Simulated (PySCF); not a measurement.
**r2SCANh on At+ (astatine, charge +1)**

Configuration: [Xe] 4f14 5d10 6s2 6p4, high-spin 3P determinant. Calculation: PySCF 2.14, in aug-cc-pwCVTZ-DK3 (11s10p8d5f1g, 125 functions); scalar relativity by spin-free X2C-1e.

* Total energy: -22870.65 hartree
* One-electron energy: -31187.19 hartree
* Hartree (Coulomb) energy: 8738.04 hartree
* Exchange-correlation energy: -421.50 hartree
* ⟨S²⟩: 2.0056
* ⟨L²⟩: 2.027
* Sum of ⟨r⟩: 48.19 bohr
* Sum of ⟨r²⟩: 63.62 bohr²
* Traceless quadrupole moment −½Σ⟨3z² − r²⟩ along its main axis: -2.46 e·bohr²
* Langevin diamagnetic susceptibility: -50.4 ×10⁻⁶ cm³/mol
* Time after the integrals: roughly 16 core-seconds

| shell | electrons | mean orbital energy (hartree) | spread (hartree) | rms radius, mean of both spins (bohr) |
| --- | --- | --- | --- | --- |
| 1s α | 1 | -3514.31897 | 0 | 0.0172 |
| 1s β | 1 | -3514.31657 | 0 | 0.0172 |
| 2s α | 1 | -638.97407 | 0 | 0.0694 |
| 2s β | 1 | -638.97388 | 0 | 0.0694 |
| 2p α | 3 | -546.83696 | 0.00228 | 0.0644 |
| 2p β | 3 | -546.83557 | 0.00074 | 0.0644 |
| 3s α | 1 | -156.92409 | 0 | 0.177 |
| 3s β | 1 | -156.92317 | 0 | 0.177 |
| 3p α | 3 | -130.49266 | 0.00488 | 0.181 |
| 3p β | 3 | -130.49132 | 0.00348 | 0.181 |
| 3d α | 5 | -103.22021 | 0.00434 | 0.165 |
| 3d β | 5 | -103.21914 | 0.00331 | 0.165 |
| 4s α | 1 | -37.62441 | 0 | 0.386 |
| 4s β | 1 | -37.62204 | 0 | 0.386 |
| 4p α | 3 | -28.86064 | 0.00932 | 0.412 |
| 4p β | 3 | -28.85812 | 0.00690 | 0.412 |
| 4d α | 5 | -18.63777 | 0.00924 | 0.436 |
| 4d β | 5 | -18.63531 | 0.00717 | 0.436 |
| 4f α | 7 | -7.65532 | 0.00996 | 0.455 |
| 4f β | 7 | -7.65264 | 0.00766 | 0.455 |
| 5s α | 1 | -7.36654 | 0 | 0.838 |
| 5s β | 1 | -7.35952 | 0 | 0.838 |
| 5p α | 3 | -4.81512 | 0.01886 | 0.949 |
| 5p β | 3 | -4.81015 | 0.01350 | 0.949 |
| 5d α | 5 | -1.85578 | 0.02368 | 1.20 |
| 5d β | 5 | -1.84630 | 0.01510 | 1.20 |
| 6s α | 1 | -1.09622 | 0 | 2.05 |
| 6s β | 1 | -1.01714 | 0 | 2.05 |
| 6p α | 3 | -0.58848 | 0.04754 | 2.61 |
| 6p β | 1 | -0.53081 | 0 | 2.61 |

Spin-orbit coupling is strong in this species (close to jj coupling), so the high-spin LS determinant is a model state, not a physical level.

Densities and radii are taken from the X2C orbitals without a picture-change correction, which distorts them close to the nucleus.
